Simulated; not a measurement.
Reactions of `CCC(=N)[SiH3]`.

Gas-phase electronic energies from the program, PBE0-D4/def2-TZVP geometries. CCSD(T)/CBS is the MP2 limit (def2-TZVPP, def2-QZVPP) plus CCSD(T) − MP2 in def2-TZVPP, frozen cores. This one scheme is used for every species. Functionals use def2-TZVPP. Triplets are unrestricted, without spin–orbit coupling. One conformer a species, not always the lowest.

```tsv
reaction	CCSD(T)/CBS(def2) (kJ/mol)
`CCC(=N)[SiH3]` → `[CH2]` (triplet) + `CC(=N)[SiH3]`	432
`CCC(=N)[SiH3]` + H₂O → `N=C(O)[SiH3]` + ethane	-14
`CCC(=N)[SiH3]` → `C=CCN[SiH3]`	?
`CCC(=N)[SiH3]` → `C=NC[SiH2]C`	-13
`CCC(=N)[SiH3]` → `C=C([SiH3])NC`	31
```

(1) Fill in the missing values. (An estimate is asked.)

Largest T1 diagnostic: 0.014, for `N=C(O)[SiH3]`.

## Answers

(1) Computed: `CCC(=N)[SiH3]` → `C=CCN[SiH3]`: -29.7 kJ/mol.

Wall-clock times of runs on species here: CCSD(T)/def2-TZVPP single point (9 runs), 0.3 s to 7.9 min each. They ran on 2 to 4 threads of various AMD EPYC, Arm Neoverse and Intel Xeon processors (where recorded). Some shared hosts; development build.
